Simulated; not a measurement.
Input:

Input:
```yaml
crystal:
  periodic: [false, false, false]
  atoms:
    - {symbol: C, position_ang: [-1.20549120, -0.27413528, -0.01142588]}
    - {symbol: C, position_ang: [0.10214563, 0.02322847, 0.00096816]}
    - {symbol: C, position_ang: [1.29544689, 0.29459169, 0.01227850]}
    - {symbol: H, position_ang: [-1.60592350, -1.04784115, 0.64194216]}
    - {symbol: H, position_ang: [-1.88926277, 0.25301671, -0.67507022]}
    - {symbol: H, position_ang: [2.34257840, 0.53271512, 0.02220342]}
basis:
  gaussian:
    orbitals: aug-cc-pVDZ
total_charge: 1
magnetization: {spin_polarized: false}
correlation: {method: ccsd_t, electrons: outside_noble_gas}
output: {forces: true}
```

Problem. What final total energy does it print?

Solution. -115.36809 Eh (CCSD(T)/aug-cc-pVDZ). The basis has 96 functions.

It need not be the lowest isomer of its formula.
